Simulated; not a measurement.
Problem. The mean radii <r> (bohr) of the occupied orbitals of an atom or ion are listed with their occupations. Method: scalar-relativistic Kohn-Sham, r2SCAN, spin-polarised, spherical densities, finite nucleus; meta-GGA in the generalised Kohn-Sham scheme; Fermi nuclear charge, rms radius of each element as measured or else 0.836 A^(1/3) + 0.57 fm; computed with a radial shooting solver on a logarithmic mesh with Libxc functionals.

orbital  occ.      <r>
1s          2  0.01301
2s          2  0.05459
2p          6  0.05132
3s          2   0.1399
3p          6   0.1444
3d         10   0.1314
4s          2   0.2869
4p          6   0.3034
4d         10   0.3038

Name the element and its charge. Open shells, if any, are filled with parallel spins first.

Solution. Z = 95, americium, charge +49: Am49+ in [Kr] 4d10. The 1s radius gives Z: for a bare nucleus <r> = (2 gamma + 1)/(2Z) with gamma = sqrt(1 - (Z/c)^2), 0.01285 bohr for Z = 95, and screening makes it slightly larger (0.01301 here). The occupations add up to 46, and the charge is Z minus that.

Cost: the calculation behind this took 0.17 s of wall time on one thread (processor not recorded).
